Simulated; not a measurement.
Spin states of H2N (charge +1) ([NH2+]). Each multiplicity (1, 3) was relaxed separately, from its own frozen-core CCSD(T)/cc-pVDZ geometry; that of the singlet:

```xyz
3

N     -0.0073     0.4240     0.0117
H     -0.8450    -0.2267    -0.0006
H      0.8521    -0.1972    -0.0111
```

Charge 1. Energies are electronic, without zero-point terms. Only these multiplicities were tried. The multiplicity alone is fixed; the spatial state is the one that the search reached.

Problem. What spin state does frozen-core full CI/cc-pVDZ (restricted for the singlet, unrestricted otherwise) prefer here?

Solution. Triplet < singlet. The triplet lies lowest; the singlet follows 31.0 kcal/mol above it.

| state | ΔE (kcal/mol) | <S²> of the reference | point group | bonding | Hessian |
|---|---|---|---|---|---|
| singlet | 31.0 | 0.00 | C2v | same bonds | minimum |
| triplet | 0.0 | 2.02 | C2v | same bonds | minimum |

- singlet: Bond lengths (Å): N1–H2 1.061, N1–H3 1.061; angles (°): H2–N1–H3 106.6.
- triplet: Distances (Å): N1–H2 1.046, N1–H3 1.046; angles (°): H2–N1–H3 151.2.

Full CI is exact only within this basis and frozen core, and gives the lowest state of the symmetry of its starting determinant.
